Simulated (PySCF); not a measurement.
Telling isomers of C₆H₁₁N apart by NMR

No relativistic terms, one conformer, no solvent model, averaged over atoms made equivalent by symmetry, fast rotation or ring inversion. σ from GIAO-PBE0/pcSseg-1; geometry from GFN2-xTB; PySCF 2.14.

Referencing at the same level of theory: ¹H (31.72 ppm) and ¹³C (186.93 ppm) vs TMS. Where no couplings were computed, multiplicities follow the n + 1 count of equivalent neighbours, and m marks all less simple cases (inequivalent or close neighbours, rings, F or P nearby). Shifts are as computed. Against solution values, carbons near 30 ppm lie about +3 ppm off and those near 130 ppm about +5 ppm (rms about the fit 2.1 ppm; single classes can miss by 10 ppm). Of 1328 compounds with measured shifts, 309 miss one by over three times the rms of a fit or turn the order of signals round; such compounds aren't used in these exercises. Signals without a measured value on file couldn't be tested in this way; 1H shifts scatter by 0.2 ppm about their fit, and single ones miss by 0.5 ppm. OH and NH positions are gas-phase values without hydrogen bonding to other molecules.

(1) Tabulate the signals of `CCN1CC=CC1`, `C1CC([C@@H]2CN2)C1` and their relative energies.

(2) What is the quickest way to tell CCN1CC=CC1 from C1CC([C@@H]2CN2)C1?

Results:

(1) 
```tsv
SMILES	carbon types	δC	δH	E rel. (kcal/mol)
CCN1CC=CC1	2×CH 3×CH2 1×CH3	135.4, 65.1, 53.4, 18.0	5.90 (m, 2H), 3.74 (m, 4H), 2.56 (q, 2H), 1.14 (t, 3H)	0.0
C1CC([C@@H]2CN2)C1	2×CH 4×CH2	42.6, 38.0, 26.9, 25.5, 24.1, 17.3	2.22 (m, 1H), 2.18 (m, 1H), 2.06 (m, 1H), 1.99 (m, 1H), 1.97 (m, 1H), 1.92 (m, 1H), 1.60 (m, 1H), 1.42 (m, 1H), 1.29 (m, 1H), 1.22 (m, 1H), -0.65 (br s, 1H)	19.4
```

Energies are electronic energies at PBE0/pcSseg-1 on these geometries, without zero-point or thermal terms, each for the one conformer computed, which needn't be the lowest.

(2) Count the carbon signals: 4 against 6. The first has an alkene CH at 135.4 ppm, the second an sp3 CH in a ring at 42.6 ppm. In the proton spectra the most deshielded non-exchanging signals are 5.90 (m, 2H) and 2.22 (m, 1H).

Time and hardware: of two timed runs behind this (PBE0/pcSseg-1 NMR shielding; inputs of 18 atoms), the shorter took 17 s of wall time and the longer 28 s, on one thread of AMD EPYC 9R14 or Intel Xeon Platinum 8488C. The hosts were shared with other jobs.
